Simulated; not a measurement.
A nudged elastic band was laid between two geometries of C2H5NSi (9 atoms, charge 0, multiplicity 1).

The calculation used RKS PBE-D4/def2-SVP.

| Property | Result |
| --- | --- |
| movable images | 5 |
| climbing image | yes |
| spring | 5.0 eV/Å² |
| optimiser | quadratic models (default) |
| start path | IDPP |
| force threshold | 0.05 eV/Å |
| iteration limit | 60 |
| end points | relaxed |

Initial state:

```xyz
9
Properties=species:S:1:pos:R:3
C -0.729 0.745 -0.967
Si 0.101 -0.654 -0.036
C 0.790 -0.468 1.625
N 1.733 -0.307 0.763
H -0.355 0.803 -2.010
H -0.515 1.708 -0.463
H -1.828 0.606 -1.005
H -0.031 -2.014 -0.643
H 0.834 -0.418 2.735
```

Final state:

```xyz
9
Properties=species:S:1:pos:R:3
C -0.554 0.786 -1.047
Si 0.379 -0.535 -0.100
C 0.235 -0.758 1.689
N 1.265 -0.025 1.443
H -1.384 0.349 -1.638
H 0.122 1.318 -1.748
H -0.978 1.524 -0.339
H 1.087 -1.559 -0.927
H -0.172 -1.100 2.666
```

(1) What changes between the two ends?

(2) What energy profile does the band end with?

(3) What is the geometry of the highest image?

(4) What are the harmonic wavenumbers there?

## Answers

(1) No bond is made or broken. The dihedral H5–C1–Si2–N4 goes from 85 to -154°. The two ends are copies of one structure, up to a mirror image or an exchange of like atoms.

(2) The run converged. The highest image is number 3 of 0 to 6, 0.032 eV above the ends, which have the same energy within 2 meV. A vibrational analysis at the climbing image gives one clearly imaginary mode, 117i cm⁻¹: a first-order saddle point.

| image | path coordinate (Å) | energy (eV) | dihedral H5–C1–Si2–N4 (°) |
| --- | --- | --- | --- |
| 0 | 0.00 | 0.000 | 85 |
| 1 | 0.54 | 0.008 | 105 |
| 2 | 1.08 | 0.024 | 125 |
| 3 | 1.61 | 0.032 | 145 |
| 4 | 2.15 | 0.024 | 165 |
| 5 | 2.69 | 0.008 | -175 |
| 6 | 3.24 | 0.000 | -154 |

(3) 
```xyz
9
Properties=species:S:1:pos:R:3
C -0.603 0.790 -1.017
Si 0.281 -0.595 -0.106
C 0.390 -0.680 1.697
N 1.451 -0.109 1.245
H -0.736 0.522 -2.085
H -0.006 1.723 -0.963
H -1.602 0.996 -0.584
H 0.729 -1.754 -0.936
H 0.096 -0.892 2.749
```

(4) 117i, 214, 233, 517, 604, 670, 724, 749, 796, 815, 853, 1126, 1216, 1377, 1383, 1567, 2204, 2981, 2997, 3082, 3088 cm⁻¹.

Time of the run: 79 s on 1 thread of Intel(R) Xeon(R) Processor @ 2.50GHz (Skylake/Cascade Lake) (shared host), peak memory 0.13 GiB.
